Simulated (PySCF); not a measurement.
C₄H₂Br₂, SMILES C#C/C(Br)=C\Br.

The structure is a stationary point at PBE0-D3(BJ)/def2-SVP. The structure was generated by enumeration; whether it is a known compound was not checked.

Two levels are set side by side: TDA-PBE/def2-SVPD (PySCF) and TDA-LC-ωPBE/def2-SVPD (PySCF). Vertical, same geometry. The lowest singlet is HOMO→LUMO+1 99 % with PBE and HOMO→LUMO+1 82 % with the other functional; states are paired by order. Differences are taken from unrounded values.

```tsv
quantity	TDA-LC-ωPBE	TDA-PBE	TDA-PBE minus TDA-LC-ωPBE
lowest singlet excitation (eV)	5.17	4.06	-1.10
lowest triplet excitation (TDA) (eV)	3.02	2.93	-0.09
first bright state (f over 0.05) (eV)	5.51	4.61	-0.90
its oscillator strength	0.35	0.21	-0.14
```

A lower first singlet is the usual sign of a functional without exact exchange. Differences between two approximate levels are no errors against the true value.

Rough cost on one machine, each run with all the roots and properties that it gave: TDA-LC-ωPBE against TDA-PBE about 3 times.
